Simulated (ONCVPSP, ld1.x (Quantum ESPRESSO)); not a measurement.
## Pseudopotentials across the periodic table

Generated with ld1.x 7.5 (TM, RRKJ, ultrasoft, PAW), atompaw 4.2 or ONCVPSP 4.0.1. The cutoff is in Ry: for ld1.x and atompaw files where the sum of valence levels is converged to 10 mRy in a Bessel basis, for ONCV files where the hardest occupied wave has 1 mHa per electron of residual kinetic energy. The error is the largest all-electron minus pseudo excitation energy over each file’s own test configurations (ionisations up to +4, promotions, holes and added fractions of an electron), all of which were solved. The labels leave out finer settings (local radius, basis sizes, second energies), which also bear on the numbers. Spin-polarised tests are not counted. The rows are a selection from randomly drawn settings: files with unsolved tests, undetermined cutoffs or missed reference levels are left out.

A true bound ghost makes a file unfit for plane-wave use even where its test errors are small: the radial tests pick states by their node count and pass the ghost by.

| element | potential | cutoff (Ry) | largest error (meV) | bound ghosts |
| --- | --- | --- | --- | --- |
| Al | ONCV, BLYP, scalar-relativistic, rc 1.80/2.75/2.95 (spd), local s, core correction yes, reference 3s2 3p1, qcut 4.1/2.8/3.1, projectors 0/2/1 | 12 | +33 | none |
| Ca | ONCV, PBE, scalar-relativistic, rc 1.60/1.35/1.60 (spd), local smoothed, core correction yes, reference 3s2 3p6 4s2, qcut 9.5/5.2/7.2, projectors 2/3/1 | 50 | -0.7 | p |
| Ti | TM, PBE, non-relativistic, rc 2.75/2.35/2.45 (spd), local smoothed, core correction yes, reference 3d2 4s0.5 4p0 | 40 | -15 | none |
| Mo | ONCV, PBEsol, fully relativistic, rc 2.40/2.75/2.60 (spd), local s, core correction yes, reference 4d5 5s0.5, qcut 3.1/3.5/6.9, projectors 0/2/2 | 28 | -1418 | none |
| W | ONCV, PBEsol, scalar-relativistic, rc 1.65/1.80/2.45 (spd), local smoothed, core correction yes, reference 5s2 5p6 5d4 6s1.75 6p0.25, qcut 7/6.5/7.1, projectors 3/3/3 | 38 | -17 | none |
| Th | ONCV, PBE, scalar-relativistic, rc 2.15/3.25/1.30/2.85 (spdf), local smoothed, core correction yes, reference 5d10 6s2 6p6 6d2 7s1.5 7p0.5, qcut 5.1/5.4/10.5/3.7, projectors 3/2/2/2 | 80 | -6.0 | s, p, f |
| Th | ONCV, PBEsol, scalar-relativistic, rc 2.55/2.90/3.35/3.55 (spdf), local smoothed, core correction yes, reference 6s2 6p6 6d2 7s2, qcut 5.8/4.7/5/3.6, projectors 2/1/2/2 | 22 | +800 | none |
| Pu | ONCV, PBE, scalar-relativistic, rc 2.05/1.85/1.50/1.50 (spdf), local d, core correction yes, reference 5f6 6s2 6p6 7s1.5, qcut 5.3/3.9/6.7/9.4, projectors 2/2/0/2 | 93 | -27 | s |
| Pu | ONCV, LDA (Perdew-Wang 92), scalar-relativistic, rc 2.45/1.90/2.65/1.30 (spdf), local smoothed, core correction yes, reference 5f6 6s2 6p6 7s1, qcut 4.9/3.5/3.5/9.9, projectors 2/2/2/1 | 97 | +24 | s |

Q: Fill in the row for K: ONCV, PBEsol, scalar-relativistic, rc 2.30/2.15/2.20 (spd), local smoothed, core correction yes, reference 3s2 3p6 4s1, qcut 6.4/6.7/4.4, projectors 2/1/2.

A: cutoff 25 Ry, largest error -3.3 meV, bound ghosts: none.

Time and hardware: 10 timed runs behind this took 2.1 to 9.8 s of wall time each (median 5.9 s), on one thread (processor not recorded).
